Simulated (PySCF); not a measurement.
## Deuteron quadrupole couplings in `C#CP(C)C(=C)C`

C₆H₉P.
Geometry (PBE0-D3(BJ)/def2-SVP, Å), atoms numbered from 1 in this order:
```xyz
16
C6H9P angstrom
C     -1.5560    2.8364    0.1191
C     -1.1311    1.7495   -0.2246
P     -0.5456    0.2163   -0.8865
C     -1.7197   -0.9574   -0.0582
C      0.9861   -0.0667    0.0953
C      1.5498    0.8704    0.8650
C      1.6058   -1.4153   -0.1364
H     -1.9328    3.7956    0.4250
H     -2.7307   -0.7670   -0.4467
H     -1.4417   -1.9871   -0.3267
H     -1.7175   -0.8440    1.0351
H      2.5080    0.6816    1.3609
H      1.0837    1.8465    1.0210
H      2.5797   -1.4942    0.3678
H      0.9632   -2.2262    0.2453
H      1.7561   -1.6064   -1.2118
```

Level: PBE0/pcSseg-1 (PySCF, non-relativistic); Q(2H) = 0.00286 b; rigid geometry, the same for H and D, with no vibrational averaging.

Task: Rank these positions by the coupling χzz of a deuteron there, largest first.
A. H16 (methyl hydrogen)
B. H8 (alkyne hydrogen)
C. H11 (methyl hydrogen)
D. H13 (vinylic hydrogen)

Result: B (229 kHz), D (203 kHz), C (198 kHz), A (193 kHz).

Task: Tabulate Vzz, the asymmetry η and χzz = 234.96 MHz × Q × Vzz for every hydrogen position.

Result: 
```tsv
atom	bonded to	bond length (Å)	Vzz (au)	η	χzz (kHz)
H8	C1	1.075	0.3406	0.02	229
H9	C4	1.100	0.2947	0.02	198
H10	C4	1.100	0.2949	0.02	198
H11	C4	1.099	0.2944	0.00	198
H12	C6	1.095	0.3036	0.06	204
H13	C6	1.093	0.3014	0.06	203
H14	C7	1.099	0.2933	0.04	197
H15	C7	1.103	0.2879	0.03	193
H16	C7	1.103	0.2865	0.03	193
```

Task: How does χzz go with the bond length over the 9 C–H bonds?

Result: A straight-line fit has a slope of -12.7 kHz for each 0.01 Å, with a correlation coefficient of -0.99, over lengths from 1.075 to 1.103 Å. The longer bonds have the smaller couplings here.

Task: A static deuteron (I = 1) shows a doublet split by (3/2)χ, (3/4)χ(1 + η) and (3/4)χ(1 − η) with the field along z, y and x of the gradient. What are these for H16?

Result: With |χ| = 192.5 kHz and η = 0.031: 289, 149 and 140 kHz, to first order and without motion.

The structure is a single PBE0-D3(BJ)/def2-SVP conformer in the gas phase; no vibrational or solvent corrections. These gradients aren't converged with respect to the basis.

Time and hardware: the PBE0/pcSseg-1 NMR shielding run behind this (16 atoms in its input) took 18 s of wall time on one thread of Arm Neoverse V2, with a peak memory of 0.8 GiB. The host was shared, so the time is rough.
